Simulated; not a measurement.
Consider the substitution at a C–C bond: `F/C=C\CF` + `OB[SiH3]` → `FCOB[SiH3]` + `C=CF`.

Computed with an electronic-structure code on PBE0-D4/def2-TZVP structures; ΔE is electronic, products minus reactants. CBS: MP2 limit from def2 TZ/QZ plus the TZ coupled-cluster correction, frozen cores. Functionals use def2-TZVPP. One conformer a species, not always the lowest.

```csv
species,PBE-D4 energy (Eh)
`F/C=C\CF`,-316.16937
`OB[SiH3]`,-392.36557
`FCOB[SiH3]`,-530.82158
`C=CF`,-177.70227
```

(1) Work out ΔE.

Largest T1 diagnostic among the species: 0.014.

## Answers

(1) ΔE = (-530.82158) + (-177.70227) − (-316.16937) − (-392.36557) = 0.01109 Eh = +29.1 kJ/mol. CCSD(T)/CBS gives +28.9 kJ/mol.

At CCSD(T), def2-SVP lies −4.7 kJ/mol from the extrapolated value and def2-TZVPP −2.3 kJ/mol. Leaving LDA and LC-ωPBE aside and taking each functional with its dispersion term where it has one, the values, not all of them listed here, spread over 5.8 kJ/mol, from BHLYP-D4 to PBE-QIDH. The D4 term adds −3.0 kJ/mol with B3LYP and −1.7 kJ/mol with PBE0; it sums over pairs of atoms, weighted by their polarisabilities, and B3LYP, whose exchange is more repulsive, gets the larger term.

B3LYP here is the variant with VWN-RPA as its local correlation; programs differ in this.

Wall times of runs on species here (6 to 11 atoms): PBE-D4/def2-TZVPP single point (4 runs), 1.1 to 3.6 s each; PBE0-D4/def2-TZVP vibrational analysis (4 runs), 30 s to 3.1 min each. They ran on 2 to 4 threads of Arm Neoverse V1 or virtual AMD Turin (where recorded). Some hosts were shared, so the times are rough. The program was a development build.
